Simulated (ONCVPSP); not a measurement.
Before and after: ONCV potential for U

| Item | Value |
| --- | --- |
| Element | U |
| Generator | ONCVPSP 4.0.1 |
| Type | optimised norm-conserving Vanderbilt (ONCV) |
| Functional | LDA (Perdew-Zunger) |
| Relativity | scalar-relativistic |
| Frozen core | [Xe] 4f14 5d10 |
| Valence charge | 14 |
| Reference configuration | 5f3 6s2 6p6 6d1 7s0.5 (charge +1.5) |
| Partial waves | 6s+7s: rc 2.40 bohr, ncon 4, nbas 7, qcut 6.6 1/bohr, 2 projectors; 6p: rc 2.20 bohr, ncon 4, nbas 8, qcut 5.7 1/bohr, 2 projectors, debl 1.8 Ha; 6d: rc 4.00 bohr, ncon 3, nbas 8, qcut 3.5 1/bohr, 1 projector; 5f: rc 1.25 bohr, ncon 4, nbas 7, qcut 8.7 1/bohr, 2 projectors, debl 1.7 Ha |
| Local potential | polynomial inside 1.10 bohr (lpopt 4, dvloc0 2 Ha) |
| Core correction | none |

All-electron outer shells of the reference configuration (LDA (Perdew-Zunger), scalar-relativistic, ld1.x):

```
shell  level (eV)  outermost node (bohr)  outermost maximum (bohr)
   5d     -108.55                   0.43                      0.80
   6s      -57.66                   0.78                      1.35
   6p      -32.90                   0.89                      1.61
   5f      -12.99                   0.44                      1.07
   7s      -12.34                   1.74                      3.25
   6d      -11.19                   1.07                      2.32
```

Change: d: rc 4.7.

Cutoffs: the cutoffs (Ha) at which the residual kinetic energy of the hardest occupied pseudo-wave falls to 1 and 0.1 mHa per electron; they do not see the model core or the augmentation charge, which bear on the density cutoff. Errors are all-electron minus pseudo energies relative to the spin-unpolarised reference configuration.

What does the change do?

The potential gets neither clearly harder nor softer (111 Ha and 132 Ha → 111 Ha and 132 Ha); both files keep a bound ghost (s); of the 4 tests that both files solve, the error grows in 2 and shrinks in 2 by more than 15 % and 0.3 meV (median size 4.1 → 3.4 meV).

```csv
quantity,base,changed
"cutoff, loose",111 Ha,111 Ha
"cutoff, tight",132 Ha,132 Ha
loose cutoff by channel,"s 13 Ha, p 12 Ha, d 4.0 Ha, f 111 Ha","s 13 Ha, p 12 Ha, d 3.6 Ha, f 111 Ha"
bound ghosts,s,s
GHOST(+) flags under 300 eV,"d at 13.7 eV, p at 49.4 eV","d at 15.8 eV, p at 49.4 eV"
"error for 5f3 6s2 6p6 6d1 7s2, meV [ΔE -12.40 eV]",+4.4,-1.5
"error for 5f3 6s2 6p6 6d1 7s1, meV [ΔE -5.47 eV]",+2.3,+1.4
"error for 5f3 6s2 6p6 6d1 7s0, meV [ΔE 6.87 eV]",-3.8,-5.3
"error for 5f3 6s2 6p6 6d2 7s0, meV [ΔE -3.90 eV]",+7.1,+21
s: phases at 2.43 bohr within 0.05 rad from the reference energy up to (Ha; the scan ends near 5),4.6,4.6
p: phases at 2.24 bohr within 0.05 rad from the reference energy up to (Ha; the scan ends near 5),1.6,1.6
f: phases at 1.27 bohr within 0.05 rad from the reference energy up to (Ha; the scan ends near 5),to the end of the scan,to the end of the scan
```

 A true bound ghost makes a file unfit for plane-wave use even where its test errors are small: the radial tests pick states by their node count and pass the ghost by.

The phases are scanned on a grid, which can step over a narrow ghost, so a range of agreement may be shorter than given.

Timing: of two timed runs behind this, the shorter needed 4 s of wall time and the longer 4.2 s, on one thread (processor not recorded).
